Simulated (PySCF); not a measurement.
Caution: the highest occupied level lies above zero, so the state may not be bound. This triplet is an excited state, 0.37 eV above the relaxed singlet at the level B3LYP-D3(BJ)/def2-TZVPD (PySCF).

B3LYP has the VWN-RPA correlation part, as in Gaussian. 

```xyz
6

C      1.6659     0.0877    -0.4106
C      0.5185    -0.2813    -0.0033
B     -0.8012    -0.7799     0.2896
O     -2.0376    -0.1742     0.5743
H      2.5993     0.3571     0.0758
H     -1.9449     0.7907     0.5766
```

Charge -1, multiplicity 3.

Give the Mulliken and meta-Löwdin atomic charges from PySCF 2.14.0 with B3LYP-D3(BJ)/def2-TZVPD.


```tsv
atom	Mulliken (e)	meta-Löwdin (e)
C1	-0.22	-0.43
C2	0.25	-0.22
B3	-0.76	-0.14
O4	-0.54	-0.58
H5	0.05	0.08
H6	0.23	0.30
```
